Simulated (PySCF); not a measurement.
Work out the structure from these simulated measurements.

Formula: C4HClN2O.

| Property | Result |
| --- | --- |
| NMR, other nuclei | isotropic shieldings of nuclei other than C and H, by class: -64 (1 N), -60 (1 N), -11 (1 O), 777 (1 Cl) ppm [GIAO PBE0/pcSseg-1] |
| Rotational structure | rotational constants A, B, C: 6.137, 0.963, 0.832 GHz [GFN2-xTB] |
| Triplet | lowest triplet excitation (Tamm–Dancoff): 3.49 eV [TDA wB97X-D/def2-SVPD] |
| 13C NMR | chemical shifts (computed TMS as zero) by class: 146.4 (1 C), 145.0 (1 C), 141.1 (1 C), 114.0 (1 C) ppm [GIAO PBE0/pcSseg-1] |
| Polarisability | 74.3 au [wB97X-D/def2-SVPD] |
| XPS | Cl2p3/2 207.4, C1s 292.9, C1s 293.0, C1s 293.7, C1s 294.6, N1s 405.6, N1s 406.1, O1s 541.7, Cl1s 2830.0 eV [ΔSCF SCAN, pcX-2 on the ionised atom, pcseg-1 elsewhere, spin-free X2C, 2p3/2 from a spin–orbit splitting computed afterwards within the 2p shell] |
| Dipole | 4.06 D [wB97X-D/def2-SVPD] |
| UV, first state | lowest singlet excitation: 5.26 eV (236 nm, f = 0.261) [TDDFT wB97X-D/def2-SVPD] |
| UV, strongest line | among the 8 lowest singlet transitions: S6 at 7.24 eV (171 nm, f = 0.315) [TDDFT wB97X-D/def2-SVPD] |

The electronic properties come from PySCF, for the isolated species, density fitting. Levels stand in brackets. Isolated species at its GFN2-xTB geometry, gas phase. NMR values are class means; diastereotopic atoms form classes of their own.

Problem. What is the compound? Reason from the data.

Solution. Numbering: `[N:1]#[C:2][c:3]1[n:4][c:5]([Cl:6])[cH:7][o:8]1`. Its formula, C4HClN2O, gives 5 degrees of unsaturation: 1 ring and 4 π bonds in the structure found (Kekulé form). 4 carbons fall into 4 classes; from least to most shielded: aromatic C–Cl carbon [C5] (146.4 ppm), aromatic CH next to a ring oxygen [C7] (145.0 ppm), substituted aromatic carbon [C3] (141.1 ppm), nitrile carbon [C2] (114.0 ppm). The other shieldings belong to: -64 ppm, pyridine-type nitrogen [N4]; -60 ppm, nitrile nitrogen [N1]; -11 ppm, furan-type oxygen [O8]; 777 ppm, aryl chlorine [Cl6]. The core levels belong to: Cl2p3/2 207.4 eV, aryl chlorine [Cl6]; C1s 292.9 eV, nitrile carbon [C2]; C1s 293.0 eV, aromatic CH next to a ring oxygen [C7]; C1s 293.7 eV, aromatic C–Cl carbon [C5]; C1s 294.6 eV, substituted aromatic carbon [C3]; N1s 405.6 eV, nitrile nitrogen [N1]; N1s 406.1 eV, pyridine-type nitrogen [N4]; O1s 541.7 eV, furan-type oxygen [O8]; Cl1s 2830.0 eV, aryl chlorine [Cl6]. The hole state at 405.6 eV has ⟨S²⟩ = 0.83 against 0.75, so that value is less sure. S1 is mainly HOMO→LUMO (weight 0.96); the largest Löwdin shares of the orbital it empties are 0.25 on the aromatic CH next to a ring oxygen, 0.19 on the aryl chlorine, 0.18 on the aromatic C–Cl carbon and 0.12 on the substituted aromatic carbon, of the orbital it fills 0.18 on the substituted aromatic carbon, 0.17 on the pyridine-type nitrogen, 0.16 on the nitrile nitrogen and 0.15 on the furan-type oxygen. The optimised geometry has point group Cs and is an asymmetric top. Structure: `N#CC1=NC(Cl)=CO1`. Computed isomers that give other values at the same levels: `N#Cc1ncc(Cl)o1` (13C chemical shifts (computed TMS as zero) by class: 151.9 (1 C), 141.3 (1 C), 133.5 (1 C), 114.1 (1 C) ppm); `N#Cc1cc(Cl)on1` (13C chemical shifts (computed TMS as zero) by class: 171.4 (1 C), 145.7 (1 C), 115.2 (1 C), 115.2 (1 C) ppm); `C#Cc1noc(Cl)n1` (13C chemical shifts (computed TMS as zero) by class: 177.0 (1 C), 161.2 (1 C), 96.3 (1 C), 75.5 (1 C) ppm). The assignments are read from this structure; whether some other isomer fits the data as well wasn't checked.

Timing: 6 timed runs behind this (inputs of 9 atoms) took 27 s to 2.1 min of wall time each (median 28 s), on one thread (processor not recorded). Of these: PBE0/pcSseg-1 NMR shielding (4 runs), 27 to 29 s each; TDDFT wB97X-D/def2-SVPD, 48 s. This isn't a like-for-like benchmark.
